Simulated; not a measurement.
Results of a calculation; reference values are marked as such.
All-electron atom: Po in [Hg] 6p4.

Level of theory: scalar-relativistic Kohn-Sham, RPBE, spin-polarised, spherical densities, point nucleus; open shells are filled with parallel spins first (spin-orbit coupling, left out, can overturn this in heavy ions) (a radial shooting solver on a logarithmic mesh with Libxc functionals).

Energy parts (eV):
total: -603911.58
kinetic: 687841.14
electron-nucleus: -1511770.40
Hartree: 230995.53
exchange-correlation: -10977.84

Orbitals (lengths in bohr, moments of r in powers of bohr):
\begin{tabular}{lrrr}
orbital & occ. & eigenvalue (eV) & <r^2> \\ \hline
1s up & 1 & -93293.40 & 0.0003351 \\
1s down & 1 & -93293.37 & 0.0003351 \\
2s up & 1 & -16837.54 & 0.005069 \\
2s down & 1 & -16837.53 & 0.005069 \\
2p up & 3 & -14356.63 & 0.004359 \\
2p down & 3 & -14356.61 & 0.004359 \\
3s up & 1 & -4086.446 & 0.03255 \\
3s down & 1 & -4086.429 & 0.03255 \\
3p up & 3 & -3380.420 & 0.03395 \\
3p down & 3 & -3380.401 & 0.03395 \\
3d up & 5 & -2683.954 & 0.02815 \\
3d down & 5 & -2683.937 & 0.02815 \\
4s up & 1 & -950.4066 & 0.1544 \\
4s down & 1 & -950.3791 & 0.1544 \\
4p up & 3 & -719.2237 & 0.1775 \\
4p down & 3 & -719.1942 & 0.1775 \\
4d up & 5 & -458.8274 & 0.1979 \\
4d down & 5 & -458.7936 & 0.1979 \\
4f up & 7 & -172.9912 & 0.2190 \\
4f down & 7 & -172.9523 & 0.2190 \\
5s up & 1 & -171.8032 & 0.7332 \\
5s down & 1 & -171.7244 & 0.7332 \\
5p up & 3 & -106.1027 & 0.9552 \\
5p down & 3 & -106.0350 & 0.9542 \\
5d up & 5 & -33.2098 & 1.600 \\
5d down & 5 & -33.0194 & 1.579 \\
6s up & 1 & -17.2834 & 4.810 \\
6s down & 1 & -16.1746 & 4.735 \\
6p up & 3 & -6.0853 & 9.015 \\
6p down & 1 & -4.8055 & 9.623 \\
\end{tabular}

The highest occupied level is 6p down at -4.806 eV. For comparison, the ionisation energy in NIST's Atomic Spectra Database is 8.418 eV (measured). In exact Kohn-Sham theory the highest level is minus the ionisation energy, but local and semilocal functionals leave it too shallow, through self-interaction and a potential that decays too fast; potentials with the right tail come closer. The density falls to 0.001 e/bohr^3 at r = 4.72 bohr. Summed over all electrons, <r^2> = 76.31 bohr^2, which gives a Langevin (diamagnetic) susceptibility term of -60.4 x 10^-6 cm^3/mol. Spin moment in Bohr magnetons: 2.

The calculation behind this needed 0.41 s of wall time on one thread (processor not recorded).
